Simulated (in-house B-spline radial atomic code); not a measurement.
Binding energies in Bk72+

NIST's tabulated ground configuration is [Ar] 3d7; each binding energy is the energy of the ion with one electron taken from that subshell, relaxed, less that of the parent. Method: Dirac-Hartree-Fock, average of configuration, Fermi nucleus of rms radius 5.81532 fm. Calculated with a radial B-spline atomic code at the basis-set limit. Energies include first-order Breit, QED and recoil terms.

```tsv
subshell	X-ray name	binding energy (eV)	-ε (eV)	relaxation (eV)
2s	L1	30597.4	30743.7	17.6
2p1/2	L2	29741.8	29892.5	22.4
2p3/2	L3	24759.1	24846.0	16.9
3s	M1	11430.3	11464.3	2.6
3p1/2	M2	11063.7	11097.7	3.4
3p3/2	M3	9801.3	9820.3	2.3
3d	M4,5	9152.8	9165.9	3.2
```

Relaxation = -ε minus the binding energy without Breit, QED and recoil terms.

Emission lines follow as differences of binding energies, with λ = 12398.42 eV·Å / E:

```
 line       holes  energy (eV)  wavelength (Å)
L1-M3  2s → 3p3/2      20796.1         0.59619
L3-M1  2p3/2 → 3s      13328.8          0.9302
```

(1) What does it cost to remove both a 3s and a 3d electron?

(2) What does it cost to remove both a 2s and a 2p1/2 electron?

(3) What does it cost to remove both a 2p3/2 and a 2p1/2 electron?

Results:

(1) 20761 eV, which is 177.6 eV more than the two single binding energies together.

(2) 60783 eV, which is 444.3 eV more than the two single binding energies together.

(3) 54967 eV, which is 465.7 eV more than the two single binding energies together.

Timing: 14 timed runs behind this needed 0.15 to 0.56 s of wall time each (median 0.16 s), on one thread (processor not recorded).
